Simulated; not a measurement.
`C#C[SiH](F)F` + `CBCF` → `C#C[SiH](F)CF` + `CBF` at 400 K and 1 bar (redistribution).

Program: an electronic-structure code. Geometries: PBE0-D4/def2-TZVP. ΔE: electronic, gas phase. CCSD(T)/CBS adds triple-zeta CCSD(T) − MP2 to the extrapolated MP2 energy (def2 sets, frozen cores). This one scheme is used for every species. Each species was taken in one conformer, which may not be the lowest.

```tsv
species	CCSD(T)/CBS energy (Eh)	H − E (kJ/mol)	S (J/(mol·K))
`C#C[SiH](F)F`	-566.05448	117.2	346.2
`CBCF`	-204.28650	231.6	336.5
`C#C[SiH](F)CF`	-605.22886	195.2	396.9
`CBF`	-165.10297	154.9	294.4
```

H − E and S are ideal-gas, rigid-rotor, harmonic terms from PBE0-D4/def2-TZVP, for one conformer and one mirror image of each species. 1 Eh = 2625.50 kJ/mol, R = 8.31446 J/(mol·K).

Q: By hand: ΔE, ΔH, ΔS and ΔG.

A: ΔE = (-605.22886) + (-165.10297) − (-566.05448) − (-204.28650) = 0.00915 Eh = 24.0 kJ/mol. Δ(H − E) = 195.2 + 154.9 − 117.2 − 231.6 = 1.3, so ΔH = 25.3 kJ/mol. ΔS = 396.9 + 294.4 − 346.2 − 336.5 = 8.6 J/(mol·K). ΔG = 25.3 − 400 × (8.6)/1000 = 21.9 kJ/mol.

Q: By hand: the equilibrium constant, and the temperature at which ΔG would vanish if ΔH and ΔS stayed fixed.

A: log₁₀ K = −ΔG/(RT ln 10) = -2.9. ΔG = 0 at ΔH/ΔS = 2942 K, far beyond where these terms or the molecules hold.

The number of gas molecules stays the same, so ΔS is small and ΔH decides. A doubt of 5 kJ/mol in ΔE shifts log₁₀ K by 0.7 here. Other conformers and mirror images would add mixing entropy, several J/(mol·K) or more a flexible species. Modes under 60 cm⁻¹, often nearly free rotors, make the harmonic entropy too high. These are equilibria of isolated gas molecules and say nothing of rates. Largest T1 diagnostic: 0.013 (customary marks: 0.02 for closed shells, 0.045 for open ones).

Wall times of runs on species here (7 to 10 atoms): PBE0-D4/def2-TZVP relaxation (4 runs), 18 to 26 s each; PBE0-D4/def2-TZVP vibrational analysis (4 runs), 48 s to 2.7 min each. They ran on 2 to 4 threads of AMD EPYC 7R13 or Intel Xeon Platinum 8559C (where recorded). Some hosts were shared, so the times are rough. The program was a development build.
